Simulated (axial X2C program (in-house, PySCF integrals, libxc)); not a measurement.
Low determinants of Ds⁺

Computed with an axial X2C code built on PySCF integrals, basis dyall-cv3z (cores contracted in-house), spin-free (one-electron X2C) and two-component (2c, atomic mean-field Coulomb and Gaunt terms). Energies in eV from the lowest row of each column (rows without correlated energies are left out; n/a marks j-coupled starts, which PBE0 does not hold); electrons by l are Mulliken totals of the Hartree–Fock solution, and PBE0 can relax to another configuration under the same block occupation. Coupled cluster uses truncated natural virtuals with an MP2 remainder. Frozen shells in the correlated columns: 6 s, 5 p, 3 d, 2 f.

Spin-free determinants:

```csv
electrons by l,"M_S, M_L",HF,MP2,CCSD(T),PBE0
s14 p30 d37 f28,"3/2, 2",0.00,0.00,0.00,0.00
s14 p30 d37 f28,"3/2, 3",0.05,0.02,0.03,0.15
s14 p30 d37 f28,"3/2, 0",0.20,0.17,0.13,0.04
s14 p30 d37 f28,"3/2, 1",0.60,0.42,0.33,0.29
```

Two-component determinants:

```
 electrons by l  2M_J    HF   MP2  CCSD(T)  PBE0
s14 p30 d37 f28     7  0.03  0.04     0.00  0.00
s14 p30 d37 f28     9  0.00  0.00     0.01  0.00
s14 p30 d37 f28     3  0.35  0.28     0.13  0.17
```

Single determinants need not be terms or J levels, so several rows can belong to one term; PBE0 has no current term and treats spin collinearly, and Hartree–Fock breaks spherical symmetry, which spreads rows that should be degenerate. The search is wide but not exhaustive and can miss a configuration; gaps between s and d configurations can be off by some tenths of an eV with this basis and core.

The run took 4.3 min on 1 thread of Intel(R) Xeon(R) 6975P-C (Granite Rapids) (shared host).
